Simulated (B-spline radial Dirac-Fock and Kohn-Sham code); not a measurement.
## Diagram lines of At²⁺

System: At²⁺, configuration [Xe] 4f14 5d10 6s2 6p3.

Level of theory: Dirac-Fock ΔSCF + Breit + QED; an atomic code on a B-spline grid. A line energy is the difference of two single-hole energies; the list is a selection of electric-dipole transitions between resolved j subshells. Correlation and solid-state effects are left out.

| line | energy (eV) | wavelength (Å) |
| --- | --- | --- |
| Kβ2' | 94961.2 | 0.13056 |
| Kβ2'' | 94814.0 | 0.13077 |
| Kβ1 | 92303.4 | 0.13432 |
| Kβ3 | 91718.3 | 0.13518 |
| Kα1 | 81512.3 | 0.15210 |
| Kα2 | 78942.4 | 0.15706 |
| Lγ4 | 17370.8 | 0.71375 |
| Lγ6 | 16736.8 | 0.74079 |
| Lγ3 | 16729.6 | 0.74111 |
| Lγ2 | 16582.5 | 0.74768 |
| Lγ1 | 16245.8 | 0.76318 |
| Lγ5 | 15731.4 | 0.78813 |
| Lβ5 | 14170.8 | 0.87493 |
| Lβ3 | 14071.8 | 0.88108 |
| Lβ7 | 14008.4 | 0.88507 |
| Lβ1 | 13873.7 | 0.89367 |
| Lβ2 | 13703.3 | 0.90478 |
| Lβ15 | 13675.8 | 0.90659 |
| Lβ4 | 13486.8 | 0.91930 |
| Lβ6 | 13161.5 | 0.94202 |

Values without a named source are computed, but for edge energies of neutral atoms, which are taken from tables.
